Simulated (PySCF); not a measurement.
**Diatomic cations of Pb with the sixth-period p block**

CCSD(T) with double-zeta basis sets in PySCF, for the lowest determinant that a PBE0 search found; no spin–orbit coupling. De refers to high-spin ground-configuration atoms (the charge goes to the atom of lower measured ionisation energy or higher electron affinity, which is not always the lowest computed limit).

```tsv
M	basis	reference, frozen orbitals	charged atom	state (unpaired electrons)	Re (Å)	ωe (cm⁻¹)	De (eV)
Tl	cc-pVDZ-PP	UHF, 8	Tl+	triplet (σ ↑, π ↑)	3.466	56.7	n/a
Pb	def2-SVP	UHF, 8	Pb+	quartet (σ ↑, π ↑↑)	2.970	115	2.21
Bi	cc-pVDZ-PP	UHF, 8	Bi+	triplet (π ↑↑)	2.994	126	n/a
At	def2-SVP	RHF, 8	Pb+	singlet (closed shell)	2.807	168	n/a
```

The shortest bond is that of AtPb⁺ (2.807 Å), the longest that of TlPb⁺ (3.466 Å).

The rows differ in basis set, which adds steps of its own.

The state changes along the series, so neighbouring rows are not always alike in their bonding.

Correlated steps freeze 8 core orbitals. Correlated levels converge slowly with the basis: in double zeta they bind strong bonds too weakly, by up to about 1 eV, and carry superposition errors of some tenths. These are scalar-relativistic numbers at best; spin–orbit coupling would shift them, the dissociation energy most. States were picked by a PBE0 search and need not be the measured ground states.
